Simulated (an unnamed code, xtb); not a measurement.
Species: GaF₂, net charge 1, singlet state. It need not be the lowest isomer of its formula. SMILES: [F][Ga+][F]

Atoms: Ga1, F2, F3. Bonds: Ga1-F2, Ga1-F3.

Optimised bond lengths (Å) and angles (degrees) at several levels: GFN2-xTB with xtb; HF/def2-TZVP with the unnamed code; SVWN5/def2-TZVP with the unnamed code; r2SCAN/def2-TZVP with the unnamed code; MP2/def2-TZVP with the unnamed code.

```json
[
 {"coordinate": "Ga1-F2", "GFN2-xTB": "1.761", "HF/def2-TZVP": "1.647", "SVWN5/def2-TZVP": "1.653", "r2SCAN/def2-TZVP": "1.661", "MP2/def2-TZVP": "1.679"},
 {"coordinate": "F2-Ga1-F3", "GFN2-xTB": "179.9", "HF/def2-TZVP": "180.0", "SVWN5/def2-TZVP": "180.0", "r2SCAN/def2-TZVP": "180.0", "MP2/def2-TZVP": "180.0"}
]
```
